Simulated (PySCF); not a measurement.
Isomers of C6H13N, one GFN2-xTB conformer each. Single-point energies are computed at PBE0/pcSseg-1 (PySCF, gas phase, no added dispersion term), electronic only.

| SMILES | GFN2-xTB relative energy (kJ/mol) |
| --- | --- |
| CC(C)(C)[C@@H]1CN1 | 0.0 |
| C=CCCCNC | 51.9 |
| [H]/N=C\CCC(C)C | 7.1 |

Conformers: `[CH2:1]=[CH:2][CH2:3][CH2:4][CH2:5][NH:6][CH3:7]` with C1–C2–C3–C4 -119°, C2–C3–C4–C5 -179°, C3–C4–C5–N6 178°, C4–C5–N6–C7 68°; `[H]/[N:7]=[CH:6]\[CH2:5][CH2:4][CH:2]([CH3:1])[CH3:3]` with C1–C2–C4–C5 171°, C2–C4–C5–C6 -59°, C4–C5–C6–N7 130°.

Problem. What does PBE0/pcSseg-1 give for the same structures?

Solution. 
```json
{"SMILES": "[H]/N=C\\CCC(C)C", "PBE0/pcSseg-1 E (Eh)": "-290.80840", "PBE0/pcSseg-1 (kJ/mol)": "0.0", "GFN2-xTB (kJ/mol)": "7.1", "point group": "C1"}
{"SMILES": "CC(C)(C)[C@@H]1CN1", "PBE0/pcSseg-1 E (Eh)": "-290.79206", "PBE0/pcSseg-1 (kJ/mol)": "42.9", "GFN2-xTB (kJ/mol)": "0.0", "point group": "C1"}
{"SMILES": "C=CCCCNC", "PBE0/pcSseg-1 E (Eh)": "-290.78518", "PBE0/pcSseg-1 (kJ/mol)": "61.0", "GFN2-xTB (kJ/mol)": "51.9", "point group": "C1"}
```

GFN2-xTB puts CC(C)(C)[C@@H]1CN1 lowest instead; measured from each level's own lowest isomer, the values differ by up to 42.9 kJ/mol (CC(C)(C)[C@@H]1CN1: 0.0 against 42.9). As drawn, the lowest has a C=N bond, which the highest lacks; the highest has a C=C bond outside aromatic rings, which the lowest lacks.

Problem. Which frontier levels, dipoles and rotational constants go with these structures?

Solution. 
| SMILES | HOMO (eV, PBE0/pcSseg-1) | LUMO (eV) | dipole (D) | A, B, C (MHz) |
| --- | --- | --- | --- | --- |
| [H]/N=C\CCC(C)C | -7.21 | 0.16 | 2.40 | 4340, 1425, 1337 |
| CC(C)(C)[C@@H]1CN1 | -6.95 | 1.34 | 1.48 | 3839, 2060, 1947 |
| C=CCCCNC | -6.14 | 0.52 | 0.79 | 7415, 942.0, 892.9 |

Timing: 3 timed runs behind this (PBE0/pcSseg-1 NMR shielding; inputs of 20 atoms) took 24 to 89 s of wall time each, on one thread of AMD EPYC or Arm Neoverse V1 (where recorded). Some hosts were shared, so the times are rough.
